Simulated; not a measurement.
Rn IV, 83 electrons, occupied as [Hg] 6p2 6f1 (not the ground configuration).

Calculated with a radial shooting solver on a logarithmic mesh with Libxc functionals: Dirac Kohn-Sham, LDA (Slater exchange, Perdew-Wang correlation), spin-unpolarised, spherical densities, finite nucleus; open shells fill j = l - 1/2 first; Fermi nuclear charge, rms radius 5.6915 fm.

Energy parts (eV):
| part | energy |
|---|---|
| total | -642095.73 |
| kinetic | 760398.19 |
| electron-nucleus | -1632976.00 |
| Hartree | 241655.40 |
| exchange-correlation | -11173.32 |

Orbitals (lengths in bohr, moments of r in powers of bohr; <r^-3> diverges for s and p1/2):
orbital  occ.  eigenvalue (eV)  <r^-3>   <1/r>  small-component weight
1s1/2       2        -98317.83       -   109.1                1.09e-01
2s1/2       2        -17919.53       -   27.22                2.53e-02
2p1/2       2        -17257.57       -   27.19                2.55e-02
2p3/2       4        -14509.98   27690   21.08                2.21e-02
3s1/2       2        -4421.604       -   9.959                8.59e-03
3p1/2       2        -4118.134       -   9.878                8.55e-03
3p3/2       4        -3496.833    6667   8.269                7.56e-03
3d3/2       4        -2998.407    1178   8.174                7.45e-03
3d5/2       6        -2868.201   940.2   7.828                7.20e-03
4s1/2       2        -1081.050       -   4.252                3.03e-03
4p1/2       2        -946.8736       -   4.146                2.94e-03
4p3/2       4        -790.4311    1689   3.588                2.55e-03
4d3/2       4        -571.7959   274.9   3.400                2.34e-03
4d5/2       6        -542.6366   213.9   3.279                2.25e-03
4f5/2       6        -256.9032   49.70   2.975                1.90e-03
4f7/2       8        -249.8541   46.88   2.929                1.86e-03
5s1/2       2        -237.3887       -   1.826                8.89e-04
5p1/2       2        -188.4994       -   1.711                8.01e-04
5p3/2       4        -155.4643   353.3   1.506                6.74e-04
5d3/2       4         -85.0710   43.35   1.257                4.89e-04
5d5/2       6         -80.5659   33.13   1.212                4.62e-04
6s1/2       2         -55.7763       -  0.7450                1.95e-04
6p1/2       2         -42.8074       -  0.6576                1.55e-04
6p3/2       0         -37.6109   55.86  0.5899                1.31e-04
6f5/2       1         -10.0250  0.4394  0.2482                3.29e-05
6f7/2       0          -9.9662  0.4179  0.2468                3.25e-05

The highest occupied level is 6f5/2 at -10.025 eV. The configuration is held as typed, so some empty levels lie below it. The density falls to 0.001 e/bohr^3 at r = 3.68 bohr. The electron density at the nucleus is 3.744e+06 e/bohr^3. Summed over all electrons, <r^2> = 76.45 bohr^2, which gives a Langevin (diamagnetic) susceptibility term of -60.5 x 10^-6 cm^3/mol.

The calculation behind this took 0.17 s on one thread (processor not recorded).
